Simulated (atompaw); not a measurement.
## Pseudopotential generation for As (Z = 33): PAW (atompaw), PBEsol, scalar-relativistic.

As, PAW, made with atompaw 4.2.0.5 (PBEsol, scalar-relativistic). Core [Ar], reference 3d10 4s2 4p3. Waves: 4s (bound): rc 1.95 bohr; 4s channel at -0.4 Ry: rc 1.95 bohr; 4p (bound): rc 1.60 bohr; 4p channel at 0.45 Ry: rc 1.95 bohr; 3d (bound): rc 1.15 bohr; 3d channel at 1.35 Ry: rc 1.15 bohr. Local part: vpsmatchnc scheme with l = 3 at 0.5 Ry, radius 1.35 bohr. Core correction: smooth core density matched at 1.15 bohr. Augmentation charge: sinc compensation charge, radius 1.50 bohr; PAW radius 1.95 bohr; waves and projectors: modrrkj vanderbiltortho.

All-electron outer shells of the reference configuration (PBEsol, scalar-relativistic, ld1.x):

| shell | level (eV) | outermost node (bohr) | outermost maximum (bohr) |
| --- | --- | --- | --- |
| 3s | -189.91 | 0.25 | 0.52 |
| 3p | -133.47 | 0.22 | 0.52 |
| 3d | -40.64 | – | 0.47 |
| 4s | -14.50 | 0.73 | 1.61 |
| 4p | -5.20 | 0.78 | 1.97 |

Q: Does this generation succeed?

A: No. atompaw 4.2.0.5 stopped with "atompaw: The overlap operator has at least one negative eigenvalue!": the overlap operator built from these waves and projectors is not positive definite.

Timing: the atompaw run behind this lasted 20 s of wall time on one thread (processor not recorded).
